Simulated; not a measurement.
Results of a calculation; reference values are marked as such.
Q: Coulomb parameter of the 4f shell of the promethium ion Pm+ in the model configuration [Xe] 4f3 6s1 6p2, as a second difference U = [E(n + 0.25) + E(n - 0.25) - 2 E(n)] / (0.25)^2 with all orbitals relaxed. "Bare": the charge of the atom changes with n. "Screened": the 6p shell takes up the change at fixed total charge, which measures U(4f,4f) + U(6p,6p) - 2 U(4f,6p). Code: a radial shooting solver on a logarithmic mesh with Libxc functionals. Model: scalar-relativistic Kohn-Sham, BLYP, spin-unpolarised, spherical densities, point nucleus. Estimate both.

A: U(bare) = 17.205 eV, U(screened by 6p) = 9.763 eV, against the Slater integral F0(4f,4f) = 28.542 eV with frozen orbitals.

Time and hardware: 5 timed runs behind this needed 0.13 to 0.15 s of wall time each (median 0.14 s), on one thread (processor not recorded).
